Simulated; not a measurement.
An input meant for `C[Si](C)(Cl)CCC(F)(F)C(F)(F)C(F)(F)C(F)(F)C(F)(F)C(F)(F)F` (charge 0, singlet).

```yaml
crystal:
  periodic: [false, false, false]
  atoms:
    - {symbol: C, position_ang: [-3.992142, 2.073853, -0.037823]}
    - {symbol: Si, position_ang: [-3.925492, 0.395651, 0.782125]}
    - {symbol: C, position_ang: [-4.832434, -0.900804, -0.212736]}
    - {symbol: Cl, position_ang: [-4.857517, 0.548730, 2.649490]}
    - {symbol: C, position_ang: [-2.147637, -0.122210, 1.128728]}
    - {symbol: C, position_ang: [-1.296198, -0.300982, -0.129374]}
    - {symbol: C, position_ang: [0.126707, -0.693187, 0.214726]}
    - {symbol: F, position_ang: [0.149123, -1.879177, 0.875830]}
    - {symbol: F, position_ang: [0.684772, 0.240528, 1.029335]}
    - {symbol: C, position_ang: [1.026452, -0.822920, -1.035975]}
    - {symbol: F, position_ang: [0.388577, -1.627014, -1.918844]}
    - {symbol: F, position_ang: [1.155863, 0.402324, -1.595129]}
    - {symbol: C, position_ang: [2.447030, -1.432745, -0.889118]}
    - {symbol: F, position_ang: [2.968325, -1.483568, -2.130933]}
    - {symbol: F, position_ang: [2.321590, -2.690646, -0.428764]}
    - {symbol: C, position_ang: [3.493541, -0.740786, 0.031624]}
    - {symbol: F, position_ang: [4.628853, -1.459917, -0.116037]}
    - {symbol: F, position_ang: [3.082465, -0.844813, 1.305146]}
    - {symbol: C, position_ang: [3.836108, 0.741992, -0.269592]}
    - {symbol: F, position_ang: [2.860963, 1.528019, 0.214254]}
    - {symbol: F, position_ang: [3.941115, 0.928113, -1.597900]}
    - {symbol: C, position_ang: [5.171887, 1.203277, 0.372438]}
    - {symbol: F, position_ang: [5.221697, 0.835127, 1.652656]}
    - {symbol: F, position_ang: [5.240027, 2.531706, 0.301617]}
    - {symbol: F, position_ang: [6.210793, 0.686698, -0.275226]}
    - {symbol: H, position_ang: [-3.524367, 2.048249, -1.036405]}
    - {symbol: H, position_ang: [-3.468382, 2.831480, 0.566573]}
    - {symbol: H, position_ang: [-5.034696, 2.406194, -0.165008]}
    - {symbol: H, position_ang: [-5.890805, -0.623981, -0.342581]}
    - {symbol: H, position_ang: [-4.389842, -1.014026, -1.216679]}
    - {symbol: H, position_ang: [-4.799917, -1.881059, 0.288892]}
    - {symbol: H, position_ang: [-2.163901, -1.063037, 1.705710]}
    - {symbol: H, position_ang: [-1.690425, 0.636038, 1.787514]}
    - {symbol: H, position_ang: [-1.240328, 0.628158, -0.720926]}
    - {symbol: H, position_ang: [-1.701813, -1.085253, -0.787609]}
basis:
  gaussian: {orbitals: STO-3G, fitting: {mean_field: def2-universal-jkfit}}
total_charge: -3
magnetization: {spin_polarized: true, initial_magnetization: 1}
hamiltonian: {xc: {name: BHLYP}, dispersion: d4}
scf: {lower_state_search: off}
```

```sh
$ dft run in.yaml --threads 2 --pin off --events-out ev --progress --plain --max-ram 32768MiB --backend cuda --devices 0, --max-vram 18GiB
```

It prints (some lines left out):

```
Functional definition: BHLYP
2187 factors; integrals over basis functions are off by at most 9.1e-3 eV
mean field evaluation 1: about -65301.7013 eV, gradient 5.9e1 eV
mean field evaluation 2: about -64351.8133 eV, gradient 2.3e2 eV
mean field evaluation 4: about -65311.6444 eV, gradient 4.0e1 eV
mean field evaluation 8: about -65337.0317 eV, gradient 1.5e0 eV
mean field evaluation 16: about -65337.8800 eV, gradient 1.9e0 eV
mean field -65338.12585578 eV, -2401.1318374274 hartree, gradient 2.3e-6 eV, S^2 1.670495; 0 other end points of the search recorded, 0 dependent functions left out
reference -65338.12607732 eV, -2401.1318455691 hartree; 111, 110 occupied and 32, 33 virtual orbitals, 2187 factors
Total energy: -65339.59725644 eV, -2401.1859104045 hartree
Checks for a lower state left out: stability, starts, cluster_reference, orbital_swaps, neighbouring_geometries, increment
```

In this input the charge is far from what the species holds (-3 typed, 0 meant). Self-consistency was reached. The result belongs to that input, not to the species as meant.

A multiply charged anion in the gas phase is held together partly by the finite basis. The highest occupied level of an anion often lies above zero with these methods, and sets without diffuse functions describe the outer electron poorly. The charge -3 doublet is spin-contaminated (final ⟨S²⟩ up to 1.67, 0.75 for a pure state).

Time and hardware: the run behind this (35 atoms in its input) took 26 s (wall time) on one NVIDIA H100 GPU, with 2 threads of AMD EPYC 7R13. The host and GPU were shared, so the time is rough. The program was a development build.
